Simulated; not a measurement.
All-electron atom: Ta I in [Xe] 4f14 6s2 6p3 (not the ground configuration). All-electron calculation, Dirac Kohn-Sham, PBE, spin-unpolarised, spherical densities, finite nucleus; open shells are shared between the two j in proportion to 2j + 1; Fermi nuclear charge, rms radius 5.3507 fm. Program: a radial shooting solver on a logarithmic mesh with Libxc functionals.

Normalised radial functions P(r) = r R(r) (large component), r in bohr:

```
   r/bohr * 5p3/2, o 4f7/2 (the largest magnitude, 1.26, reaches the edge; | marks zero, & curves that meet)
 0.003817                             &
 0.005215                             &
 0.007124                             o*
 0.009733                             o*
   0.0133                             o *
  0.01817                             o  *
  0.02482                             o   *
   0.0339                             o    *
  0.04632                             o    *
  0.06328                             |o *
  0.08645                            *| o
   0.1181                       *     |    o
   0.1613                      *      |         o
   0.2204                           * |               o
   0.3011                             |      *               o
   0.4114                             |          *               o
   0.5575                             |  *                      o
   0.7617                 *           |                   o
    1.041        *                    |            o
    1.422          *                  |      o
    1.942                  *          |  o
    2.653                         *   |o
    3.625                            *o
    4.952                             &
    6.765                             &
    9.242                             &
    12.63                             &
```

5p3/2: eigenvalue -47.756 eV, 3 radial nodes at r = 0.0827, 0.239, 0.596 bohr, <r> = 1.29 bohr, 90 % of the charge inside 1.88 bohr. 4f7/2: eigenvalue -35.682 eV, 0 radial nodes, <r> = 0.640 bohr, 90 % of the charge inside 1.07 bohr.

The calculation behind this took 0.22 s (wall time) on one thread (processor not recorded).
